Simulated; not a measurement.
All-electron atom: Hg76+ in 2s2 2p2 (not the ground configuration).

All-electron calculation, Dirac Kohn-Sham, PBEsol, spin-unpolarised, spherical densities, point nucleus; open shells are shared between the two j in proportion to 2j + 1. Program: a radial shooting solver on a logarithmic mesh with Libxc functionals.

Energy parts (hartree):
part                      energy
total                 -3420.8469
kinetic                4144.6843
electron-nucleus      -7647.4894
Hartree                 116.5535
exchange-correlation    -34.5952

Orbitals (lengths in bohr, moments of r in powers of bohr):
orbital      occ.  eigenvalue (hartree)  <1/r>  small-component weight
1s1/2           0             -3471.050  98.60                9.41e-02
2s1/2           2             -859.4217  25.54                2.35e-02
2p1/2    0.666667             -853.9578  25.53                2.36e-02
2p3/2     1.33333             -769.8223  20.62                2.12e-02
3p1/2           0             -363.0683  10.58                9.89e-03
3p3/2           0             -338.7828  9.156                9.22e-03

The highest occupied level is 2p3/2 at -20948 eV. The configuration is held as typed, so some empty levels lie below it. Summed over all electrons, <r^2> = 0.01872 bohr^2, which gives a Langevin (diamagnetic) susceptibility term of -0.0148 x 10^-6 cm^3/mol. The density falls to 0.001 e/bohr^3 at r = 0.27 bohr.

The run behind this took 0.03 s (wall time) on one thread (processor not recorded).
